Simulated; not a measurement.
cis-Ti(THF)2F4 (C8H16F4O2Ti), 31 atoms. Hardware: 2 threads of AMD EPYC 7R13 on a shared host and a share (18 GiB) of an NVIDIA H100 80GB HBM3.

Correlated methods freeze 19 core orbitals; core or outer-core shells of Ti are correlated, in sets that lack core-valence functions. Single mean-field runs in def2-TZVP are fitted with def2-universal-jkfit.

How many basis functions does each of these runs have, and roughly what does it cost? CCSD(T)/def2-SVP, charge 0 singlet, energy, from earlier orbitals; PBE-D4/def2-TZVP, charge 0 singlet, energy and forces, from earlier orbitals; MP2/def2-TZVP, charge 0 singlet, energy, from earlier orbitals; PBE0-D4/def2-TZVP, charge 0 singlet, energy, from earlier orbitals; PBE0-D4/def2-SVP, charge 0 singlet, energy, from earlier orbitals; r2SCAN-D4/def2-TZVP, charge 0 singlet, energy, from earlier orbitals; HF/STO-3G, charge 0 singlet, energy; PBE-D4/def2-SVP, charge 0 singlet, relaxation, 20 steps; HF/def2-TZVP, charge 0 singlet, energy, from earlier orbitals; PBE-D4/def2-SVP, charge 0 singlet, energy, from earlier orbitals.

Other jobs shared the machine, so times can vary by a factor of up to 3.

```json
{"run": "HF/STO-3G, charge 0 singlet, energy", "functions": "104", "fitting or Cholesky vectors": "1514", "wall time": "4.1 s", "peak host memory (GiB)": "0.76"}
{"run": "PBE-D4/def2-SVP, charge 0 singlet, energy, from earlier orbitals", "functions": "307", "fitting or Cholesky vectors": "3450", "wall time": "5.5 s", "peak host memory (GiB)": "0.97"}
{"run": "PBE0-D4/def2-SVP, charge 0 singlet, energy, from earlier orbitals", "functions": "307", "fitting or Cholesky vectors": "3525", "wall time": "5.5 s", "peak host memory (GiB)": "0.98"}
{"run": "HF/def2-TZVP, charge 0 singlet, energy, from earlier orbitals", "functions": "575", "fitting or Cholesky vectors": "1614", "wall time": "6.5 s", "peak host memory (GiB)": "0.93"}
{"run": "MP2/def2-TZVP, charge 0 singlet, energy, from earlier orbitals", "functions": "575", "fitting or Cholesky vectors": "4046", "wall time": "7 s", "peak host memory (GiB)": "1.2"}
{"run": "r2SCAN-D4/def2-TZVP, charge 0 singlet, energy, from earlier orbitals", "functions": "575", "fitting or Cholesky vectors": "1614", "wall time": "8 s", "peak host memory (GiB)": "1"}
{"run": "PBE-D4/def2-TZVP, charge 0 singlet, energy and forces, from earlier orbitals", "functions": "575", "fitting or Cholesky vectors": "1614", "wall time": "8 s", "peak host memory (GiB)": "1"}
{"run": "PBE0-D4/def2-TZVP, charge 0 singlet, energy, from earlier orbitals", "functions": "575", "fitting or Cholesky vectors": "1614", "wall time": "11 s", "peak host memory (GiB)": "1"}
{"run": "CCSD(T)/def2-SVP, charge 0 singlet, energy, from earlier orbitals", "functions": "307", "fitting or Cholesky vectors": "3120", "wall time": "35 s", "peak host memory (GiB)": "1.4"}
{"run": "PBE-D4/def2-SVP, charge 0 singlet, relaxation, 20 steps", "functions": "307", "fitting or Cholesky vectors": "3450", "wall time": "83 s", "peak host memory (GiB)": "0.98"}
```
